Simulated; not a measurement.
Ionisation ladder of chromium, from Cr15+ to Cr21+. Each ion is in the ground configuration listed by NIST, and IE = E(next ion) - E(this ion). All-electron calculation, Dirac Kohn-Sham, PBE, spin-unpolarised, spherical densities, finite nucleus; open shells are shared between the two j in proportion to 2j + 1; Fermi nuclear charge, rms radius 3.6452 fm. Program: a radial shooting solver on a logarithmic mesh with Libxc functionals.

| species | configuration | E (hartree) | IE, Delta-SCF (eV) | IE, NIST (eV) | kind | error (eV) |
|---|---|---|---|---|---|---|
| Cr15+ | [He] 2s2 2p5 | -926.25337 | 1105.6 | 1097 | semi-emp. | +8.4 |
| Cr16+ | [He] 2s2 2p4 | -885.62440 | 1197.6 | 1188 | semi-emp. | +9.6 |
| Cr17+ | [He] 2s2 2p3 | -841.61498 | 1291.9 | 1295 | semi-emp. | -2.9 |
| Cr18+ | [He] 2s2 2p2 | -794.13912 | 1388.3 | 1395 | semi-emp. | -6.2 |
| Cr19+ | [He] 2s2 2p1 | -743.11982 | 1486.5 | 1495 | semi-emp. | -8.6 |
| Cr20+ | [He] 2s2 | -688.49323 | 1637.2 | 1634.1 | semi-emp. | +3.1 |
| Cr21+ | [He] 2s1 | -628.32633 | 1718.2 | 1721.2 | theory | -3.0 |

Reference values: NIST Atomic Spectra Database (exp. = measured, semi-emp. = semi-empirical, theory = theoretical value adopted there). Errors are taken from the NIST values before rounding. The ionisation energy per charge of the ion left behind rises most, in proportion, at Cr20+ ([He] 2s2), from 74.323 to 77.963 eV. Against the entries that are not theoretical the mean signed error is +0.1 % and the largest +0.8 %. Spin polarisation and multiplet splitting are left out, so open shells lie too high by an amount that depends on their filling.

Beside tabulated values, note that spin-unpolarised runs miss the spin-polarisation part of the exchange energy of open shells.

Cost: 8 timed runs behind this took 0.03 to 3.6 s of wall time each (median 0.04 s), on one thread (processor not recorded).
